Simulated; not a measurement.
Born–Oppenheimer molecular dynamics of C3H7FSi2 (13 atoms, charge 0, multiplicity 1). It goes on from the last frame of an earlier run, with new velocities.

All numbers below come from RKS PBE0/STO-3G.

```
ensemble        : NVT, Nosé–Hoover chain
time step       : 3 fs
steps asked     : 40
set temperature : 500 K
thermostat      : time constant 100 fs, chain length 1
seed            : 175387
```

First frame:

```xyz
13
Properties=species:S:1:pos:R:3
F -1.583 -1.558 -0.412
Si -0.364 -0.527 -0.246
Si 1.296 -1.042 -1.639
C 0.219 -0.034 1.466
C -0.485 1.132 1.425
C -1.175 1.200 0.020
H 1.633 -2.421 -1.833
H 2.491 -0.409 -1.114
H 1.070 -0.468 -2.941
H 0.846 -0.453 2.275
H -0.454 1.859 2.223
H -0.939 2.078 -0.597
H -2.276 1.152 0.117
```

Q: What does the run give?

A: All steps were run.

```
steps done                                               : 40
time covered                                             : 120 fs
mean temperature over the second half                    : 7 K
spread of the potential energy over the second half      : 2.7 meV per atom
mean potential energy of the second half above the start : 1216.2 meV per atom
```

The conserved energy changed by up to 13000 meV per atom, so the integration failed: the time step of 3 fs is too long for the fastest motions that this run met, and the later frames carry no physical meaning.

Q: What happens to the structure?

A: Parted: C4–H10 1.11 → 15.59 Å, C6–H13 1.11 → 13.78 Å. It ends as C3H5FSi2 + H + H. Pairs count as bonded within 1.25 times the sum of covalent radii (0.12 Å more for H–H). The details hang on the random start.

Q: How do temperature and energy run in time?

A: 
```
time (fs)  T (K)  potential energy less start (eV)  conserved less start (meV/atom)
        0    500                             0.000                             0.00
        9   1119                             0.914                           137.93
       18  63264                            21.336                         13068.31
       27   7401                            17.345                         13013.09
       36    739                            16.806                         13009.24
       45    185                            16.120                         13007.34
       54     47                            15.950                         13006.52
       63     18                            15.876                         13006.06
       72      9                            15.840                         13005.96
       81      6                            15.818                         13005.90
       90      4                            15.803                         13005.89
       99      3                            15.790                         13005.89
      108      3                            15.779                         13005.88
      117      2                            15.770                         13005.88
```

Run time: 86 s on 1 thread of Arm Neoverse V2 (shared host), peak memory 0.11 GiB.
